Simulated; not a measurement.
Reaction (ligand exchange at a Zn–C bond): `C=[CH][ZnH]` + HBr → `[ZnH][Br]` + `C=C`

Isolated molecules relaxed with PBE0-D4/def2-TZVP; ΔE leaves out vibrations. CBS: MP2 limit from def2 TZ/QZ plus the TZ coupled-cluster correction, frozen cores. This one scheme is used for every species. Functionals use def2-TZVPP. For Br outer-core shells are correlated without core-valence functions, which leaves a few kJ/mol of doubt a bond. Scalar relativity is left out up to krypton.

```csv
level,ΔE (kJ/mol)
PBE0-D4,-173.9
r2SCANh,-177.6
HF/def2-SVP,-204.0
CCSD/def2-SVP,-175.5
```

**Question.** What does CCSD(T)/CBS give? (Estimate.)

**Answer.** The calculation gave: -177.5 kJ/mol. The listed levels differ from it by 3.6, -0.1, -26.5, 2.0 kJ/mol.

Largest T1 diagnostic among the species: 0.015.

At CCSD(T), def2-SVP lies +6.4 kJ/mol from the extrapolated value and def2-TZVPP +10.0 kJ/mol. From BLYP to BHLYP (50 % exact exchange), in def2-TZVPP and without D4, ΔE moves by −21.8 kJ/mol.

Wall times of runs on species here (2 to 7 atoms): CCSD(T)/def2-SVP single point (2 runs), 0.35 to 0.45 s each; PBE0-D4/def2-TZVP vibrational analysis (3 runs), 3.5 to 89 s each. They ran on 2 threads of AMD EPYC 7R13 or Arm Neoverse V1. The hosts were shared with other jobs. The program was a development build.
